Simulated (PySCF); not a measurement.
Cl4Si, charge -1, doublet, geometry from GFN2-xTB (a state made from the parent by changing its charge; the spin is typed, not shown lowest) (a gas-phase anion, which may not be bound at this level); PySCF with CASSCF(7,6)/6-31G.

Starting point, a job that works:

Here is a job for PySCF.
```python
from pyscf import gto, scf, mcscf
import numpy

mol = gto.Mole()
mol.atom = '''
    Cl   -1.283675   -1.097011   -0.791233
    Si   -0.107618    0.190593    0.321068
    Cl   -0.894885    2.078780   -0.715443
    Cl    0.520265   -1.415324    1.833082
    Cl    1.746922    0.276595   -0.590815
'''
mol.basis = '6-31g'
mol.charge = -1
mol.spin = 1
mol.verbose = 4
mol.build()

mf = scf.ROHF(mol)
mf.kernel()
mc = mcscf.CASSCF(mf, 6, 7)
mc.fix_spin_(ss=0.75)
mc.kernel()
occ = numpy.linalg.eigvalsh(mc.fcisolver.make_rdm1(mc.ci, mc.ncas, mc.nelecas))[::-1]
ss = mc.fcisolver.spin_square(mc.ci, mc.ncas, mc.nelecas)[0]
print('natural occupations', occ.round(4), ' <S^2>', round(ss, 4))
```

It converges to -2126.94386 Eh.

Edit:
```diff
 mf.kernel()
-mc = mcscf.CASSCF(mf, 6, 7)
+mc = mcscf.CASSCF(mf, 7, 6)
 mc.fix_spin_(ss=0.75)
```

Q: What does the program do after this edit?

A: The numbers of orbitals and electrons are swapped; PySCF takes orbitals first. The run stops with an error: `AssertionError`.

Edit:
```diff
 mf.kernel()
-mc = mcscf.CASSCF(mf, 6, 7)
+mc = mcscf.CASSCF(mf, 6, 8)
 mc.fix_spin_(ss=0.75)
```

Q: What does the program do after this edit?

A: The active electrons leave an odd number for the core. The run stops with an error: `AssertionError`.

Edit:
```diff
 mc.fix_spin_(ss=0.75)
+mc.max_cycle_macro = 1
 mc.kernel()
```

Q: What happens when this is run?

A: max_cycle_macro is too small. The run doesn't converge: `1-step CASSCF not converged,   1 macro ( 21 JK   4 micro) steps`.
